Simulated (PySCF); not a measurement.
Cl$_{2}$Se (SMILES Cl[Se]Cl), singlet, at a GFN2-xTB geometry, with bond 2-1 at 1.25 times its length.

PySCF was given this input:
```python
from pyscf import gto, scf, dft

mol = gto.Mole()
mol.atom = '''
    Se    0.00136488    0.00124916    0.68646471
    Cl    1.30132583    1.57400902   -1.03515618
    Cl   -1.04406340   -1.26195537   -0.68209743
'''
mol.basis = '3-21g'
mol.verbose = 4
mol.build()

mf = dft.RKS(mol)
mf.xc = 'b3lyp'
mf.kernel()
mo_i, mo_e, stable_i, stable_e = mf.stability(internal=True, external=True, return_status=True, nroots=6, tol=1e-6)
print('internally stable:', stable_i, ' externally stable:', stable_e)
if not stable_e:
    umf = mf.to_uhf() if not hasattr(mf, 'xc') else mf.to_uks()
    umf.scf_summary = {}
    umf.kernel(umf.make_rdm1(mo_e, umf.mo_occ))
```

Question: What HOMO energy does B3LYP/3-21G in PySCF give?

Answer: -7.40 eV

Question: Estimate the total energy that B3LYP/3-21G returns for this input.

Answer: -3306.1662 Eh

Question: Estimate the Mulliken (on the basis functions themselves) charges in atom order that B3LYP/3-21G returns for this input.

Answer: Se1 0.39, Cl2 -0.23, Cl3 -0.16

Question: What number of basis functions does B3LYP/3-21G give?

Answer: 48

Question: What HOMO-LUMO gap does B3LYP/3-21G give?

Answer: 2.19 eV
